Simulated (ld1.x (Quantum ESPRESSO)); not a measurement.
Building the RRKJ potential for Pb (LDA (PZ), non-relativistic).

ld1.x (Quantum ESPRESSO) 7.5 input, shortened:

```
&input
   title='Pb', zed=82., rel=0, dft='PZ', iswitch=3,
   config='[Xe] 4f14 5d10 6s2 6p2'
 /
 &inputp
   pseudotype=2, tm=.false., rho0=0.02, lloc=-1, rcloc=1.40,
   nlcc=.false.
 /
3
6S  1  0   2.00   0.00  1.75  1.75  0.0
6P  2  1   2.00   0.00  2.35  2.35  0.0
5D  3  2  10.00   0.00  1.65  1.65  0.0
 &test
   configts(1)='5d10 6s2 6p2'
 /
```

All-electron outer shells of the reference configuration (LDA (PZ), non-relativistic, ld1.x):

```tsv
shell	level (eV)	outermost node (bohr)	outermost maximum (bohr)
5s	-114.46	0.50	0.88
5p	-80.03	0.51	0.92
5d	-24.54	0.53	1.06
6s	-9.72	1.13	2.21
6p	-3.87	1.23	2.73
```

Q: Does this generation succeed?

A: No. ld1.x (Quantum ESPRESSO) 7.5 stopped with "compute_chi: n is too large": the Bessel-function wave could not be built (negative determinant in compute_phi), and the routine for χ then failed on it.

The run behind this lasted 0.1 s of wall time on one thread (processor not recorded).
